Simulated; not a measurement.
The numbers below are computed, except where a source is named.
Initial-state core-level shifts of neutral moscovium when its valence configuration changes from [Rn] 5f14 6d10 7s2 7p3. Code: a radial shooting solver on a logarithmic mesh with Libxc functionals. Model: scalar-relativistic Kohn-Sham, SCAN, spin-polarised, spherical densities, finite nucleus; open shells are filled with parallel spins first (spin-orbit coupling, left out, can overturn this in heavy ions); meta-GGA in the generalised Kohn-Sham scheme; Fermi nuclear charge, rms radius 6.1 fm (estimated from 0.836 A^(1/3) + 0.57 fm). Shifts are changes of the shell-averaged eigenvalues in eV (positive: less bound); the change of the density at the nucleus, which sets a Mossbauer isomer shift, is in e/bohr^3, on a base of 5.382e+07.

| valence | 4f | 5s | 5p | 6s | density at nucleus |
|---|---|---|---|---|---|
| 5f14 6d10 7p5 | -4.806 | -4.852 | -4.820 | -4.927 | -6652 |
| 5f14 6d10 7s1 7p4 | -2.421 | -2.448 | -2.434 | -2.516 | -3404 |
| 5f14 6d9 7s1 7p5 | -7.281 | -7.218 | -7.162 | -6.839 | -2921 |
| 5f14 6d9 7s2 7p4 | -4.963 | -4.875 | -4.838 | -4.504 | +465 |
| 5f12 6d10 7s2 7p5 | -31.885 | -29.299 | -27.721 | -19.539 | +3733 |
| 5f14 6d10 7s1.5 7p3.5 | -1.226 | -1.239 | -1.231 | -1.260 | -1683 |
| 5f13 6d10 7s2 7p4 | -15.790 | -14.558 | -13.776 | -9.742 | +1720 |
| 5f14 6d8.5 7s1 7p5.5 | -9.712 | -9.602 | -9.527 | -9.035 | -2703 |
| 5f14 6d9.5 7s2 7p3.5 | -2.534 | -2.490 | -2.471 | -2.286 | +195 |

Cost: 10 timed runs behind this needed 0.37 to 0.48 s of wall time each (median 0.42 s), on one thread (processor not recorded).
